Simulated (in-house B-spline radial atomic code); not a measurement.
# The californium ion Cf⁶⁵⁺: [Ar] 3d10 4s2 (4p1/2)2 (4p3/2)1

Computed with an all-electron radial atomic-structure program (B-spline basis): Dirac-Hartree-Fock, average of the jj configuration, Fermi nucleus of rms radius 5.84348 fm.

Screening seen three ways: the hydrogenic charge with the same mean radius, Z_r = [3n² - l(l+1)]/(2<r>), the one with the same energy, Z_e = n√(-2ε), and Slater's rules. Values are occupation-weighted means over j. An effective charge above Z reflects the relativistic contraction of the inner shells.

| shell | electrons | ε (eV) | <r> (bohr) | Z_r | Z_e | Slater |
| --- | --- | --- | --- | --- | --- | --- |
| 1s | 2 | -140100 | 0.0124 | 120.97 | 101.48 | 97.70 |
| 2s | 2 | -30300 | 0.05106 | 117.52 | 94.38 | 93.85 |
| 2p | 6 | -25883 | 0.04831 | 103.49 | 87.23 | 93.85 |
| 3s | 2 | -10718 | 0.1313 | 102.81 | 84.20 | 86.75 |
| 3p | 6 | -9455.7 | 0.135 | 92.60 | 79.09 | 86.75 |
| 3d | 10 | -8280.5 | 0.1243 | 84.48 | 74.01 | 76.85 |
| 4s | 2 | -5197.3 | 0.2618 | 91.66 | 78.18 | 71.30 |
| 4p | 3 | -4875.7 | 0.2651 | 86.77 | 75.72 | 71.30 |

The least bound orbital is 4p3/2 at -4580 eV, and it is also the most diffuse (<r> = 0.2823 bohr).

For the 1s electron the small component carries 14.8 % of the norm, the zero-frequency Breit interaction raises the level by 637.9 eV, self-energy by 455.3 eV, and vacuum polarisation lowers it by 125.2 eV.

Timing: the run behind this took 0.31 s on one thread (processor not recorded).
